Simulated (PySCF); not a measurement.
In(SMe2)H3: computed shieldings and shifts

In(SMe2)H3, C2H9InS, point group C1.

Bonds: In1-S2 2.752 Å, S2-C3 1.805 Å, S2-C4 1.804 Å. In1 carries H11, H12, H13; C3 carries H5, H6, H7; C4 carries H8, H9, H10.

GIAO calculations in PySCF on the PBE0-D3(BJ)/def2-SVP structure: isolated species, scalar relativity only through the core potential, equivalent atoms averaged; basis pcSseg-1 (def2-TZVP on In).

Question: Give the isotropic shieldings (ppm) with KT2, PBE0.

Answer: 
```csv
atoms,environment,KT2,PBE0
S2,"sulfur bonded to 2 C, In",582,593
C3/C4,"carbon bonded to S, 3 H",157.6,160.2
H11/H12/H13,hydrogen on a In bonded to S,25.98,26.27
H5/H6/H7/H8/H9/H10,hydrogen on a carbon bonded to S,29.04,29.17
HOMO–LUMO gap (eV),–,5.27,7.19
```

Question: And the chemical shifts, against references computed in the same way?

Answer: 
| atoms | nucleus, reference | KT2 | PBE0 |
| --- | --- | --- | --- |
| S2 | 33S, CS2 | -64 | -98 |
| C3/C4 | 13C, TMS | 25.6 | 24.2 |
| H11/H12/H13 | 1H, TMS | 5.20 | 5.00 |
| H5/H6/H7/H8/H9/H10 | 1H, TMS | 2.14 | 2.09 |

Question: Which part of the shielding of S2 depends on the functional?

Answer: Diamagnetic: KT2 1060, PBE0 1058 ppm; paramagnetic: KT2 -478, PBE0 -465 ppm. The diamagnetic part, set mainly by inner electrons, hardly moves; the paramagnetic part goes with low-lying magnetically allowed excitations and carries the spread.

In is described by an effective core potential, so it has no shielding of its own here; spin–orbit effects on the atoms bonded to it, which can be large, are absent, and the values of these neighbours are rough.

Wall times with 13 atoms in the input: PBE0/pcSseg-1 In:def2-TZVP NMR shielding, 16 s; KT2/pcSseg-1 In:def2-TZVP NMR shielding, 19 s. They ran on one thread of Arm Neoverse V2. The times give a sense of scale, and aren't a controlled comparison. The hosts were shared with other jobs.
